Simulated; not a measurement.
Se2+, configuration [Ar] 3d10 4s2 4p1 5s1 (not the ground configuration).

Method: Dirac Kohn-Sham, BLYP, spin-unpolarised, spherical densities, finite nucleus; open shells fill j = l - 1/2 first; Fermi nuclear charge, rms radius 4.14 fm; computed with a radial shooting solver on a logarithmic mesh with Libxc functionals.

Energy parts (eV):
| part | energy |
|---|---|
| total | -66092.476 |
| kinetic | 67682.422 |
| electron-nucleus | -158689.857 |
| Hartree | 27295.794 |
| exchange-correlation | -2380.835 |

Orbitals (lengths in bohr, moments of r in powers of bohr; <r^-3> diverges for s and p1/2):
1s1/2: occ. 2; eigenvalue (eV) -12533.00; <r^4> 0.00001763; <r^2> 0.002616
2s1/2: occ. 2; eigenvalue (eV) -1635.470; <r^4> 0.003543; <r^2> 0.04522
2p1/2: occ. 2; eigenvalue (eV) -1470.495; <r^4> 0.002453; <r^2> 0.03485
2p3/2: occ. 4; eigenvalue (eV) -1428.693; <r^-3> 1178; <r^4> 0.002641; <r^2> 0.03631
3s1/2: occ. 2; eigenvalue (eV) -241.5826; <r^4> 0.2298; <r^2> 0.3793
3p1/2: occ. 2; eigenvalue (eV) -185.1623; <r^4> 0.2701; <r^2> 0.3977
3p3/2: occ. 4; eigenvalue (eV) -179.2711; <r^-3> 167.5; <r^4> 0.2899; <r^2> 0.4121
3d3/2: occ. 4; eigenvalue (eV) -81.9230; <r^-3> 20.52; <r^4> 0.5236; <r^2> 0.4868
3d5/2: occ. 6; eigenvalue (eV) -81.0220; <r^-3> 19.88; <r^4> 0.5377; <r^2> 0.4934
4s1/2: occ. 2; eigenvalue (eV) -41.9071; <r^4> 14.75; <r^2> 3.100
4p1/2: occ. 1; eigenvalue (eV) -29.5944; <r^4> 27.18; <r^2> 4.135
4p3/2: occ. 0; eigenvalue (eV) -29.0216; <r^-3> 16.41; <r^4> 28.79; <r^2> 4.260
5s1/2: occ. 1; eigenvalue (eV) -13.4147; <r^4> 430.0; <r^2> 17.39

The highest occupied level is 5s1/2 at -13.415 eV. The configuration is held as typed, so some empty levels lie below it. The density falls to 0.001 e/bohr^3 at r = 4.60 bohr.

Cost: the run behind this took 0.11 s on one thread (processor not recorded).
